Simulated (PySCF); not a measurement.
Intended: C₄H₈O, charge -1, doublet, at the geometry of the source list (a state made from the parent by changing its charge; the spin is typed, not shown lowest) (in this run its highest filled SCF level lies above zero, so its values depend strongly on the basis, on diffuse functions most of all), CCSD/STO-3G run with PySCF.

Input for PySCF:
```python
from pyscf import gto, scf, cc

mol = gto.M(
    atom='''
C    -0.24590000    1.01880000   -0.24650000
C     0.92260000    0.32460000    0.45010000
C     0.73500000   -1.11720000   -0.02190000
O    -0.66010000   -1.31050000   -0.19860000
C    -1.32700000   -0.05810000   -0.15620000
H    -0.54510000    1.94810000    0.23220000
H     0.00280000    1.21740000   -1.28960000
H     1.89340000    0.72860000    0.17340000
H     0.80480000    0.38580000    1.53260000
H     1.09850000   -1.85790000    0.69500000
H     1.24230000   -1.28040000   -0.98330000
H    -1.87650000    0.02150000    0.79250000
H    -2.04490000   -0.02070000   -0.97970000
''',
    basis='sto-3g',
    charge=-1,
    spin=2,
    verbose=3,
)

mf = scf.UHF(mol)
mf.kernel()

mycc = cc.CCSD(mf)
mycc.kernel()
print('E(CCSD) = %.10f' % mycc.e_tot)
```

The log (banner, timings and long lists left out):

```
Traceback (most recent call last):
  File "input.py", line 3, in <module>
  File "site-packages/pyscf/gto/mole.py", line 119, in M
  File "site-packages/pyscf/gto/mole.py", line 2604, in build
  File "site-packages/pyscf/gto/mole.py", line 2392, in nelec
RuntimeError: Electron number 41 and spin 2 are not consistent
Note mol.spin = 2S = Nalpha - Nbeta, not 2S+1
```

Problem. Why isn't this the intended calculation, and what should change?

Solution. spin was given the multiplicity 2S+1, but PySCF reads 2S. The run stops with an error: `RuntimeError: Electron number 41 and spin 2 are not consistent`. Mend: spin=1.
```diff
     charge=-1,
-    spin=2,
+    spin=1,
 )
```
The mended run converges to -227.97356 Eh.
